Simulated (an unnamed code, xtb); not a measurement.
Final energies of C5H12O (drawn as CC(C)(C)CO), multiplicity 1 in kcal/mol relative to the start "torsions set: C1-C2-C5-O6 = -120 deg, H7-C1-C2-C3 = 180 deg, C1-C2-C3-H10 = -60 deg", each level at its own relaxed geometry (xtb for GFN2-xTB, else the unnamed code in def2-TZVP; the unnamed code runs restricted). These are local relaxations, not a global search.

The structure taken as zero, at B3LYP (VWN5)-D3(BJ)/def2-TZVP:

```xyz
18

C     -0.3562    -0.6196    -1.3223
C      0.0956    -0.1203     0.0556
C      1.4893     0.5078    -0.0488
C      0.1216    -1.2931     1.0421
C     -0.9044     0.9185     0.5907
O     -1.0328     2.0839    -0.2162
H     -1.3655    -1.0388    -1.2803
H     -0.3464     0.1839    -2.0627
H      0.3131    -1.4011    -1.6883
H      2.2078    -0.2088    -0.4536
H      1.8479     0.8251     0.9336
H      1.4725     1.3836    -0.6982
H      0.8327    -2.0554     0.7167
H      0.4213    -0.9620     2.0396
H     -0.8605    -1.7657     1.1245
H     -1.8825     0.4403     0.7330
H     -0.5674     1.2764     1.5659
H     -1.4861     1.8452    -1.0312
```
Charge 0, spin multiplicity 1.

```json
[
 {"start": "flat 2D drawing with 0.05 A of noise", "ends at B3LYP (VWN5)-D3(BJ) as": "complex of C4H8 + CH4O (closest contact C···H 2.4 Å), C=C(C)C.CO (C1)", "GFN2-xTB": "29.9", "B3LYP (VWN5)-D3(BJ)": "17.1"},
 {"start": "torsions set: C1-C2-C5-O6 = -120 deg, H7-C1-C2-C3 = 180 deg, C1-C2-C3-H10 = -60 deg", "ends at B3LYP (VWN5)-D3(BJ) as": "same bonds (C1)", "GFN2-xTB": "0.0", "B3LYP (VWN5)-D3(BJ)": "0.0"}
]
```

flat 2D drawing with 0.05 A of noise at B3LYP (VWN5)-D3(BJ): Distances between the pieces and their soft modes are only loosely converged.
